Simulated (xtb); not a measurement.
xtb input (GFN2-xTB):

```bash
xtb mol.xyz --gfn 2 --sp --chrg 0 --uhf 1
```
mol.xyz:
```
2

N     -0.00000000    -0.00000000    -0.67553031
O      0.00000000     0.00000000     0.59108902
```

Output:

```
           -------------------------------------------------
          |                Calculation Setup                |
           -------------------------------------------------

           -------------------------------------------------
          |                 G F N 2 - x T B                 |
           -------------------------------------------------

        Reference                      10.1021/acs.jctc.8b01176
      * Hamiltonian:
        H0-scaling (s, p, d)           1.850000    2.230000    2.230000
        zeta-weighting                 0.500000
      * Dispersion:
        s8                             2.700000
        a1                             0.520000
        a2                             5.000000
        s9                             5.000000
      * Repulsion:
        kExp                           1.500000    1.000000
        rExp                           1.000000
      * Coulomb:
        alpha                          2.000000
        third order                    shell-resolved
        anisotropic                    true
        a3                             3.000000
        a5                             4.000000
        cn-shift                       1.200000
        cn-exp                         4.000000
        max-rad                        5.000000

          ...................................................
          :                      SETUP                      :
          :.................................................:
          :  # basis functions                   8          :
          :  # atomic orbitals                   8          :
          :  # shells                            4          :
          :  # electrons                        11          :
          :  max. iterations                   250          :
          :  Hamiltonian                  GFN2-xTB          :
          :  restarted?                      false          :
          :  GBSA solvation                  false          :
          :  PC potential                    false          :
          :  electronic temp.          300.0000000     K    :
          :  accuracy                    1.0000000          :
          :  -> integral cutoff          0.2500000E+02      :
          :  -> integral neglect         0.1000000E-07      :
          :  -> SCF convergence          0.1000000E-05 Eh   :
          :  -> wf. convergence          0.1000000E-03 e    :
          :  Broyden damping             0.4000000          :
          :  net charge                          0          :
          :  unpaired electrons                  1          :
          ...................................................

 iter      E             dE          RMSdq      gap      omega  full diag
   1     -6.7778630 -0.677786E+01  0.892E+00    0.00       0.0  T
   2     -6.8014782 -0.236152E-01  0.404E+00    0.00       1.0  T
   3     -6.8171703 -0.156922E-01  0.305E+00    0.00       1.0  T
   4     -6.8206476 -0.347728E-02  0.244E-01    0.00       1.0  T
   5     -6.8206840 -0.363675E-04  0.183E-01    0.00       1.0  T
   6     -6.8207065 -0.225405E-04  0.103E-02    0.00       6.8  T
   7     -6.8207066 -0.398832E-07  0.590E-03    0.00      12.0  T
   8     -6.8207066 -0.231134E-07  0.276E-04    0.00     256.2  T
   9     -6.8207066 -0.888791E-10  0.557E-06    0.00   12700.7  T

   *** convergence criteria satisfied after 9 iterations ***

         #    Occupation            Energy/Eh            Energy/eV
      -------------------------------------------------------------
         1        2.0000           -0.7794331             -21.2095
         2        2.0000           -0.6655972             -18.1118
         3        2.0000           -0.6030834             -16.4107
         4        2.0000           -0.6030834             -16.4107
         5        2.0000           -0.5305548             -14.4371
         6        0.5000           -0.3985943             -10.8463 (HOMO)
         7        0.5000           -0.3985943             -10.8463 (LUMO)
         8                          0.1201194               3.2686
      -------------------------------------------------------------
                  HL-Gap            0.0000000 Eh            0.0000 eV
             Fermi-level           -0.4315844 Eh          -11.7440 eV

 SCC (total)                   0 d,  0 h,  0 min,  0.001 sec
 SCC setup                      ...        0 min,  0.000 sec (  7.703%)
 Dispersion                     ...        0 min,  0.000 sec (  1.879%)
 classical contributions        ...        0 min,  0.000 sec (  1.027%)
 integral evaluation            ...        0 min,  0.000 sec ( 10.946%)
 iterations                     ...        0 min,  0.000 sec ( 58.352%)
 molecular gradient             ...        0 min,  0.000 sec ( 12.419%)
 printout                       ...        0 min,  0.000 sec (  7.011%)

         :::::::::::::::::::::::::::::::::::::::::::::::::::::
         ::                     SUMMARY                     ::
         :::::::::::::::::::::::::::::::::::::::::::::::::::::
         :: total energy              -6.809925815460 Eh    ::
         :: gradient norm              0.217931786405 Eh/a0 ::
         :: HOMO-LUMO gap              0.000000000013 eV    ::
         ::.................................................::
         :: SCC energy                -6.820706582494 Eh    ::
         :: -> isotropic ES            0.002675114558 Eh    ::
         :: -> anisotropic ES         -0.000090449381 Eh    ::
         :: -> anisotropic XC          0.007196125894 Eh    ::
         :: -> dispersion             -0.000224293481 Eh    ::
         :: repulsion energy           0.010780767034 Eh    ::
         :: add. restraining           0.000000000000 Eh    ::
         :: total charge               0.000000000000 e     ::
         :::::::::::::::::::::::::::::::::::::::::::::::::::::

           -------------------------------------------------
          |                Property Printout                |
           -------------------------------------------------

    * Orbital Energies and Occupations

         #    Occupation            Energy/Eh            Energy/eV
      -------------------------------------------------------------
         1        2.0000           -0.7794331             -21.2095
         2        2.0000           -0.6655972             -18.1118
         3        2.0000           -0.6030834             -16.4107
         4        2.0000           -0.6030834             -16.4107
         5        2.0000           -0.5305548             -14.4371
         6        0.5000           -0.3985943             -10.8463 (HOMO)
         7        0.5000           -0.3985943             -10.8463 (LUMO)
         8                          0.1201194               3.2686
      -------------------------------------------------------------
                  HL-Gap            0.0000000 Eh            0.0000 eV
             Fermi-level           -0.4315844 Eh          -11.7440 eV

     #   Z          covCN         q      C6AA      α(0)
     1   7 N        0.922     0.098    19.506     6.382
     2   8 O        0.922    -0.098    16.461     5.441

 Mol. C6AA /au·bohr⁶  :         71.703199
 Mol. C8AA /au·bohr⁸  :       1516.534366
 Mol. α(0) /au        :         11.823238

Wiberg/Mayer (AO) data.
largest (>0.10) Wiberg bond orders for each atom

 ---------------------------------------------------------------------------
     #   Z sym  total        # sym  WBO       # sym  WBO       # sym  WBO
 ---------------------------------------------------------------------------
     1   7 N    2.119 --     2 O    2.119
     2   8 O    2.119 --     1 N    2.119
 ---------------------------------------------------------------------------

Topologies differ in total number of bonds
Note: The following floating-point exceptions are signalling: IEEE_DENORMAL
normal termination of xtb
Writing topology from bond orders to xtbtopo.mol

molecular dipole:
                 x           y           z       tot (Debye)
 q only:        0.000       0.000      -0.234
   full:        0.000       0.000      -0.019       0.049
molecular quadrupole (traceless):
                xx          xy          yy          xz          yz          zz
 q only:       -0.019       0.000      -0.019       0.000       0.000       0.037
  q+dip:        0.362       0.000       0.362      -0.000       0.000      -0.724
   full:        0.701       0.000       0.701      -0.000      -0.000      -1.401

           -------------------------------------------------
          | TOTAL ENERGY               -6.809925815460 Eh   |
          | GRADIENT NORM               0.217931786405 Eh/α |
          | HOMO-LUMO GAP               0.000000000013 eV   |
           -------------------------------------------------

------------------------------------------------------------------------
------------------------------------------------------------------------
 total:
 SCF:
```
